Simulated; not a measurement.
All-electron atom: Pu I in [Rn] 5f6 6d1 7s1 (not the ground configuration). All-electron calculation, Dirac Kohn-Sham, LDA (Slater exchange, Perdew-Wang correlation), spin-unpolarised, spherical densities, finite nucleus; open shells are shared between the two j in proportion to 2j + 1; Fermi nuclear charge, rms radius 5.8948 fm. Program: a radial shooting solver on a logarithmic mesh with Libxc functionals.

Radial electron density D(r) = 4 pi r^2 rho(r):

```
   r/bohr * D(r) (the largest magnitude, 182, reaches the edge; | marks zero)
 0.003176 |                           *
 0.004409 |                                   *
 0.006071 |                                         *
 0.008428 |                                            *
  0.01161 |                                          *
  0.01611 |                                      *
  0.02237 |                                        *
   0.0308 |                                                 *
  0.04276 |                                                      *
  0.05888 |                                               *
  0.08174 |                                             *
   0.1126 |                                                     *
   0.1563 |                                         *
   0.2169 |                                 *
   0.2987 |                                      *
   0.4147 |                     *
   0.5711 |            *
   0.7928 |         *
    1.092 |     *
    1.516 |  *
    2.104 |*
    2.897 |*
    4.022 *
    5.539 *
    7.689 *
    10.59 *
     14.7 *
```

D(r) has 4 maxima, at r = 0.00850, 0.0408, 0.114, 0.280 bohr, and minima at 0.0176, 0.0719, 0.202 bohr, inside which lie 2.09, 10.87, 30.19 electrons.

The calculation behind this took 0.29 s of wall time on one thread (processor not recorded).
